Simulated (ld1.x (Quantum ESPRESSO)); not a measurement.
**Logarithmic derivatives: ytterbium, ultrasoft**

ld1.x (Quantum ESPRESSO) 7.5 input, shortened:

```
&input
   title='Yb', zed=70., rel=1, dft='PZ', iswitch=3,
   config='[Xe] 4f14 5d0 6s2 6p0'
 /
 &inputp
   pseudotype=3, tm=.true., lloc=-1, rcloc=0.95,
   nlcc=.false.
 /
8
5S  1  0   2.00   0.00  1.55  1.75  0.0
6S  2  0   2.00   0.00  1.55  1.75  0.0
5P  2  1   6.00   0.00  1.95  2.35  0.0
6P  3  1   0.00   0.00  1.95  2.35  0.0
5D  3  2   0.00   0.00  1.75  2.15  0.0
5D  3  2   0.00   1.45  1.75  2.15  0.0
4F  4  3  14.00   0.00  0.95  1.20  0.0
4F  4  3   0.00   5.00  0.95  1.20  0.0
 &test
   configts(1)='4f14 5s2 5p6 5d0 6s2 6p0'
 /
```

The phase is arctan(r·u′/u) with u = r·R(r), unwrapped; energies in Ry, scanned from -6 to 5 Ry. A pole is an energy at which the radial function vanishes at the test radius. The pseudo phase is shifted by a multiple of π to meet the all-electron one at the reference energy, and phase errors are pseudo minus all-electron; the curves can meet again beyond the range given. Levels narrower than the energy grid can be missing from the lists of poles.

Question: For each channel, where are the poles, and over which energies does the pseudopotential scatter like the atom?

Answer:

| channel | radius (bohr) | reference energy (Ry) | poles, all-electron | poles, pseudo | unbroken range about the reference energy with phases within 0.05 rad | phase error 1 Ry above the reference energy (rad) |
| --- | --- | --- | --- | --- | --- | --- |
| s | 2.54 | -0.30 | -3.96, 3.81 | -4.05, -3.81, 4.98 | not even at the reference energy | +0.878 |
| p | 2.54 | -0.09 | -1.74 | -1.78, -1.08 | not even at the reference energy | +0.340 |
| d | 2.54 | -0.06 | 1.24 | 1.17 | not even at the reference energy | -0.022 |
| f | 2.54 | -0.24 | -0.19, 4.80 | -0.30 | not even at the reference energy | -0.002 |

A Bessel basis up to 400 Ry misses an occupied level by 0.44 Ry, so cutoffs and ghosts were not judged. Its overlap operator is not positive definite in a basis up to 400 Ry (lowest eigenvalue s -0.10, p -0.98), so the file is unfit for use: the generalised eigenproblem breaks down once the basis is large enough, and its test numbers describe a broken file. The potential misses its own reference levels by up to 1.4 eV, so it is not fit for use.

Phases in the d channel:

```tsv
E (Ry)	all-electron	pseudo
-6.00	1.407	1.407
-5.74	1.404	1.403
-5.48	1.399	1.398
-5.22	1.395	1.394
-4.96	1.390	1.389
-4.70	1.385	1.383
-4.44	1.379	1.378
-4.18	1.373	1.371
-3.92	1.366	1.364
-3.66	1.358	1.356
-3.40	1.349	1.347
-3.14	1.339	1.336
-2.88	1.327	1.324
-2.62	1.313	1.310
-2.36	1.297	1.293
-2.10	1.278	1.272
-1.84	1.253	1.246
-1.58	1.220	1.211
-1.32	1.177	1.163
-1.06	1.113	1.092
-0.80	1.012	0.975
-0.54	0.827	0.752
-0.28	0.427	0.255
-0.02	-0.352	-0.566
0.24	-0.990	-1.093
0.50	-1.282	-1.331
0.76	-1.428	-1.457
1.02	-1.517	-1.536
1.28	-1.579	-1.593
1.54	-1.627	-1.639
1.80	-1.668	-1.679
2.06	-1.707	-1.718
2.32	-1.746	-1.758
2.58	-1.789	-1.802
2.84	-1.838	-1.855
3.10	-1.901	-1.924
3.36	-1.986	-2.021
3.62	-2.111	-2.171
3.88	-2.315	-2.430
4.14	-2.672	-2.893
4.40	-3.224	-3.505
4.66	-3.750	-3.955
4.92	-4.073	-4.206
```

The run behind this took 3.3 s of wall time on one thread (processor not recorded).
